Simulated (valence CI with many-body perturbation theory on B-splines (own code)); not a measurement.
The numbers below are computed, except where a source is named.
Basis-set convergence for Cf XXXIV

Method: configuration interaction combined with many-body perturbation theory (CI+MBPT): five valence electrons over a frozen Dirac-Fock core [Kr] 4d10 4f14, radial functions for each j: 9 s, 9 p, 8 d, 6 f, 3 g, 1 h, with the one-electron correlation potential Σ1, the two-electron term Σ2, the three-electron term Σ3, Breit, model QED; selected CI, second order for the rest, scaled by the run's own slope (own B-spline code, finite nucleus).

No measured spectrum was set against this ion. As an estimate, large intervals hold to a few tenths of a per cent, small ones and those within an open d or f shell to about a per cent. The list stops below the first excitations out of the core.

The reference run has the lowest level (5s^2 5p1/2^2 5p3/2) J=3/2 and an ionisation energy of 1115.70 eV. Its largest variational space holds 20000 state functions.

Levels are named by their leading jj configuration (3d3/2^4 stands for four electrons in 3d with j = 3/2), which in mixed levels can hold well under half, so a name can repeat and another be missing.

Changed runs:
A. basis 6 s, 6 p, 5 d, 3 f, 1 g
B. basis 5 s, 5 p, 4 d, 2 f

Excitation energies of the reference run in cm⁻¹, and shifts in cm⁻¹:

```csv
Level,Reference,A,B
(5s^2 5p1/2 5p3/2^2) J=3/2,823837,-183,-501
(5s^2 5p1/2 5p3/2^2) J=5/2,853394,-66,-39
(5s^2 5p1/2 5p3/2^2) J=1/2,891820,+6.1,+214
(5s^2 5p1/2^2 5d3/2) J=3/2,994086,+76,+554
(5s^2 5p1/2^2 5d5/2) J=5/2,1182590,+102,+718
(5s 5p1/2^2 5p3/2^2) J=5/2,1470060,-179,-275
(5s 5p1/2^2 5p3/2^2) J=1/2,1551290,-40,+193
(5s 5p1/2^2 5p3/2^2) J=3/2,1559000,-50,+110
(5s^2 5p3/2^3) J=3/2,1721490,-148,-181
Ionisation energy (eV),1115.70,-0.05,-0.16
```

Time and hardware: 3 timed runs behind this needed 1.7 to 2.8 min of wall time each, on one thread of Arm Neoverse N1. The hosts were shared with other jobs.
